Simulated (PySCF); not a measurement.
PySCF input (MN15/def2-TZVPD):

```python
from pyscf import gto, scf, dft

mol = gto.M(
    atom='''
    O    -1.25481271    0.72747206   -0.00013333
    Se    0.02740695   -0.38266873   -0.00018516
    O     1.13833316    0.89887003    0.00092026
    ''',
    basis='def2-tzvpd',
    charge=0,
    spin=2,
    verbose=4,
)

mf = dft.UKS(mol, xc='mn15').density_fit(auxbasis='def2-universal-jkfit')
mf.grids.level = 4
mf.conv_tol = 1e-9
mf.max_cycle = 100
mf.max_memory = 1500
mf.kernel()
if not mf.converged:
    mf = mf.newton()
    mf.kernel(mf.make_rdm1())
for _ in range(2):
    mo, _, stable, _ = mf.stability(return_status=True)
    if stable:
        break
    mf.kernel(mf.make_rdm1(mo, mf.mo_occ))
mf.analyze()
```

End of the output:

```
Extra cycle  E= -2552.10078934759  delta_E= -5e-11  |g|= 2.3e-06  |ddm|= 8.39e-06
converged SCF energy = -2552.10078934759  <S^2> = 2.0197159  2S+1 = 3.0131152
uhf_internal: lowest eigs of H = [1.71632831e-04 1.96449108e-02 2.04528295e-01]
<class 'pyscf.df.df_jk.DFUKS'> wavefunction is stable in the internal stability analysis
**** SCF Summaries ****
Total Energy =                       -2552.100789347587124
Nuclear Repulsion Energy =             183.849262975206983
One-electron Energy =                -3912.590473705851309
Two-electron Energy =                 1176.640421383057401
Two-electron Coulomb Energy =         1280.911392054739963
DFT Exchange-Correlation Energy =     -104.270970671682534
HOMO-LUMO gap [eV] =                     3.164082962834087
**** MO energy ****
                             alpha | beta                alpha | beta
MO #1   energy= -451.293501535511  | -451.292859946703  occ= 1 | 1
MO #2   energy= -57.0331860273176  | -57.0304607055182  occ= 1 | 1
MO #3   energy= -51.8923668154691  | -51.8914048228681  occ= 1 | 1
MO #4   energy= -51.8902375352109  | -51.8894762419157  occ= 1 | 1
MO #5   energy= -51.8893822810255  | -51.8883725569517  occ= 1 | 1
MO #6   energy= -18.8966764198173  | -18.8823790374933  occ= 1 | 1
MO #7   energy= -18.8966587148663  | -18.8823720339163  occ= 1 | 1
MO #8   energy= -7.58359331491782  | -7.58349715195915  occ= 1 | 1
MO #9   energy= -5.78478421682824  | -5.78480314853649  occ= 1 | 1
MO #10  energy= -5.77829265450131  | -5.77837052819203  occ= 1 | 1
MO #11  energy= -5.77808091811373  | -5.7754267482155   occ= 1 | 1
MO #12  energy= -2.29815386237899  | -2.29773337522087  occ= 1 | 1
MO #13  energy= -2.29784325709027  | -2.29730001669928  occ= 1 | 1
MO #14  energy= -2.29509239352847  | -2.29390005282805  occ= 1 | 1
MO #15  energy= -2.29089051280931  | -2.28897933266401  occ= 1 | 1
MO #16  energy= -2.29007066003752  | -2.28865031033274  occ= 1 | 1
MO #17  energy= -1.11532774192365  | -1.08105321512896  occ= 1 | 1
MO #18  energy= -1.03103613381823  | -0.987895302748932 occ= 1 | 1
MO #19  energy= -0.720216680926313 | -0.683443043392678 occ= 1 | 1
MO #20  energy= -0.523070584575342 | -0.483384312372172 occ= 1 | 1
MO #21  energy= -0.507989098393737 | -0.454819535561948 occ= 1 | 1
MO #22  energy= -0.504014942537551 | -0.45462895630068  occ= 1 | 1
MO #23  energy= -0.422136077970606 | -0.364289919347313 occ= 1 | 1
MO #24  energy= -0.417251592637399 | -0.359551183956211 occ= 1 | 1
MO #25  energy= -0.410660936563769 | -0.18084489582823  occ= 1 | 0
MO #26  energy= -0.297122800985598 | -0.11966220676122  occ= 1 | 0
MO #27  energy= -0.0447172649461507 | -0.0294781628787675 occ= 0 | 0
MO #28  energy= 0.0151873717586866 | 0.0317427752443528 occ= 0 | 0
MO #29  energy= 0.0445476517005576 | 0.0564418272734654 occ= 0 | 0
MO #30  energy= 0.0599275752616115 | 0.0653056708373829 occ= 0 | 0
MO #31  energy= 0.0705006902330485 | 0.0719980069722569 occ= 0 | 0
MO #32  energy= 0.0871335547575934 | 0.0954139879990357 occ= 0 | 0
MO #33  energy= 0.131430705447362  | 0.132572353052051  occ= 0 | 0
MO #34  energy= 0.137795391334018  | 0.149874688233471  occ= 0 | 0
MO #35  energy= 0.151737473705911  | 0.160176708553823  occ= 0 | 0
MO #36  energy= 0.157155732133553  | 0.162457449881613  occ= 0 | 0
MO #37  energy= 0.161553821567108  | 0.166959912998599  occ= 0 | 0
MO #38  energy= 0.181198691581665  | 0.198444622266956  occ= 0 | 0
MO #39  energy= 0.195446648961818  | 0.20331977789791   occ= 0 | 0
MO #40  energy= 0.200959646389674  | 0.20888459076427   occ= 0 | 0
MO #41  energy= 0.204358719652589  | 0.213130796259596  occ= 0 | 0
MO #42  energy= 0.233057687690416  | 0.241668940259595  occ= 0 | 0
MO #43  energy= 0.239875130410666  | 0.242597474370682  occ= 0 | 0
MO #44  energy= 0.268377436830404  | 0.272359742425101  occ= 0 | 0
MO #45  energy= 0.289068179791792  | 0.289596596036693  occ= 0 | 0
MO #46  energy= 0.332188319455735  | 0.363989076029662  occ= 0 | 0
MO #47  energy= 0.353761579833129  | 0.365161585834231  occ= 0 | 0
MO #48  energy= 0.3834267746752    | 0.389448760036038  occ= 0 | 0
MO #49  energy= 0.395590580747745  | 0.399305830690809  occ= 0 | 0
MO #50  energy= 0.418565323710352  | 0.441035270239789  occ= 0 | 0
MO #51  energy= 0.435330963218978  | 0.446988945648659  occ= 0 | 0
MO #52  energy= 0.435331458032143  | 0.456147193825186  occ= 0 | 0
MO #53  energy= 0.445629486536697  | 0.461476712969969  occ= 0 | 0
MO #54  energy= 0.475952303202373  | 0.492949385165815  occ= 0 | 0
MO #55  energy= 0.508019504494477  | 0.522174335082783  occ= 0 | 0
MO #56  energy= 0.553603472321481  | 0.560060752917474  occ= 0 | 0
MO #57  energy= 0.554978987557159  | 0.566975483083651  occ= 0 | 0
MO #58  energy= 0.557316091991774  | 0.572944974411198  occ= 0 | 0
MO #59  energy= 0.573915968361262  | 0.586545379429384  occ= 0 | 0
MO #60  energy= 0.578898600235245  | 0.592957381829812  occ= 0 | 0
MO #61  energy= 0.601715363415939  | 0.62571775667329   occ= 0 | 0
MO #62  energy= 0.622010810486052  | 0.630493538335772  occ= 0 | 0
MO #63  energy= 0.652715912133019  | 0.662660562262246  occ= 0 | 0
MO #64  energy= 0.72576034039797   | 0.747838672939923  occ= 0 | 0
MO #65  energy= 0.752308615766365  | 0.765532878578055  occ= 0 | 0
MO #66  energy= 0.756902999067777  | 0.770014522267102  occ= 0 | 0
MO #67  energy= 0.84775404590962   | 0.856392631035418  occ= 0 | 0
MO #68  energy= 0.859548073226142  | 0.870878250881153  occ= 0 | 0
MO #69  energy= 0.865653941115872  | 0.876658934932086  occ= 0 | 0
MO #70  energy= 0.931651282764491  | 0.946934604175041  occ= 0 | 0
MO #71  energy= 0.998598670735973  | 1.01135596475955   occ= 0 | 0
MO #72  energy= 1.08336643294045   | 1.10120128898438   occ= 0 | 0
MO #73  energy= 1.16980758647556   | 1.17736360561173   occ= 0 | 0
MO #74  energy= 1.18049986608497   | 1.20102431281267   occ= 0 | 0
MO #75  energy= 1.18328134034067   | 1.21496263624621   occ= 0 | 0
MO #76  energy= 1.21736472086127   | 1.27114958608267   occ= 0 | 0
MO #77  energy= 1.26733984382193   | 1.28850682001665   occ= 0 | 0
MO #78  energy= 1.28152516228429   | 1.29406455519519   occ= 0 | 0
MO #79  energy= 1.34397156765749   | 1.3646873320117    occ= 0 | 0
MO #80  energy= 1.34475942528809   | 1.42007461571392   occ= 0 | 0
MO #81  energy= 1.40292831665447   | 1.4405284862979    occ= 0 | 0
MO #82  energy= 1.42567917392245   | 1.46811341586997   occ= 0 | 0
MO #83  energy= 1.49240690848112   | 1.54035972511802   occ= 0 | 0
MO #84  energy= 1.54526782262937   | 1.55650891055412   occ= 0 | 0
MO #85  energy= 1.54866609974016   | 1.58259989860554   occ= 0 | 0
MO #86  energy= 1.72323197669942   | 1.75539348622883   occ= 0 | 0
MO #87  energy= 1.7475689872889    | 1.78870597712677   occ= 0 | 0
MO #88  energy= 1.76475449543541   | 1.79476824750202   occ= 0 | 0
MO #89  energy= 1.76855390405813   | 1.79634790675509   occ= 0 | 0
MO #90  energy= 1.93910933220675   | 1.94940518642618   occ= 0 | 0
MO #91  energy= 1.95004191016584   | 1.95824600510974   occ= 0 | 0
MO #92  energy= 1.97559998973647   | 1.99442787312617   occ= 0 | 0
MO #93  energy= 2.02960119315392   | 2.06024070083566   occ= 0 | 0
MO #94  energy= 2.05135693888292   | 2.07381303133985   occ= 0 | 0
MO #95  energy= 2.12499209457429   | 2.15261455053241   occ= 0 | 0
MO #96  energy= 2.34559631091798   | 2.35892217712223   occ= 0 | 0
MO #97  energy= 2.43489400270425   | 2.44999066091943   occ= 0 | 0
MO #98  energy= 2.68715646618001   | 2.71623572366554   occ= 0 | 0
MO #99  energy= 2.69726481554948   | 2.72584844048456   occ= 0 | 0
MO #100 energy= 2.75805713766702   | 2.83365797907852   occ= 0 | 0
MO #101 energy= 2.79599562178004   | 2.84971492140062   occ= 0 | 0
MO #102 energy= 3.02567406432696   | 3.05015438027031   occ= 0 | 0
MO #103 energy= 3.07009741635135   | 3.09495812063938   occ= 0 | 0
MO #104 energy= 3.3680618462127    | 3.40228617719626   occ= 0 | 0
[...]
```
